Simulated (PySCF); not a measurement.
Static polarisabilities and like-pair C6 coefficients by linear response at CAM-B3LYP/def2-SVPD (PySCF, frozen core in the response, non-relativistic, gas phase), PBE0-D3(BJ)/def2-SVP geometries, one conformer each; atomic units unless stated.

```json
{"label": "P", "species": "`Cc1cccc([N+](=O)[O-])c1`", "α": "98.2", "C6": "3690"}
{"label": "Q", "species": "`N#CC(C#N)=C(C#N)C#N`", "α": "92.1", "C6": "2910"}
{"label": "R", "species": "`[C@H](C(F)(F)F)(F)OCOC`", "α": "62.0", "C6": "2092"}
{"label": "S", "species": "`CCOC(=O)C(F)(F)F`", "α": "58.3", "C6": "1772"}
{"label": "T", "species": "`[H]/N=C\\[SiH2]S`", "α": "68.9", "C6": "1680"}
{"label": "U", "species": "`CC(=O)OC1=CC=NC=C1`", "α": "93.8", "C6": "3538"}
```

**Question.** Estimate the unlike-pair coefficients by the rule C6(AB) = 2·C6(AA)·C6(BB) / [C6(AA)·αB/αA + C6(BB)·αA/αB], and compare with the geometric mean, for PQ, PR, PS, PT, PU, QS, QT and RT.

**Answer.** 
| pair | combination rule | geometric mean | ratio |
| --- | --- | --- | --- |
| PQ | 3272 | 3277 | 0.999 |
| PR | 2736 | 2778 | 0.985 |
| PS | 2527 | 2557 | 0.988 |
| PT | 2488 | 2490 | 0.999 |
| PU | 3612 | 3613 | 1.000 |
| QS | 2222 | 2271 | 0.979 |
| QT | 2211 | 2211 | 1.000 |
| RT | 1832 | 1875 | 0.977 |

The rule is exact for one-pole polarisabilities and never exceeds the geometric mean; the two meet where both partners have the same effective excitation energy. These unlike-pair values are estimates, not computed integrals.

Timing: 6 timed runs behind this (TDDFT CAM-B3LYP/def2-SVPD; inputs of 9 to 17 atoms) took 35 s to 4.9 min of wall time each (median 2.1 min), on one thread of various Arm Neoverse and Intel Xeon processors (where recorded). Some hosts were shared, so the times are rough.
